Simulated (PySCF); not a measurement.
Here is a job for PySCF.
```python
from pyscf import gto, scf, dft

mol = gto.M(
    atom='''
F     0.97227429   -1.31989934   -0.49748921
Se   -0.00000000    0.00000000    0.00000000
F     1.22973411    1.08914258   -0.48628133
F    -1.22973411   -1.08914258    0.48628133
F    -0.69092966    0.08112488   -1.56556125
F     0.69092966   -0.08112488    1.56556125
F    -0.97227429    1.31989934    0.49748921
''',
    basis='sto-3g',
    verbose=4,
)

mf = dft.RKS(mol)
mf.xc = 'blyp'
mf.kernel()
```

Task: What HOMO energy does BLYP/STO-3G run with PySCF give?

Result: -3.21 eV

Task: Estimate the dipole moment that BLYP/STO-3G returns for this input.

Result: 0.00 D

Task: Estimate the number of basis functions that BLYP/STO-3G returns for this input.

Result: 48

Task: What nuclear repulsion energy does BLYP/STO-3G give?

Result: 816.9493 Eh

Task: Give the total energy at the level BLYP/STO-3G.

Result: -2964.5723 Eh

Task: Give the HOMO-LUMO gap at the level BLYP/STO-3G.

Result: 6.09 eV
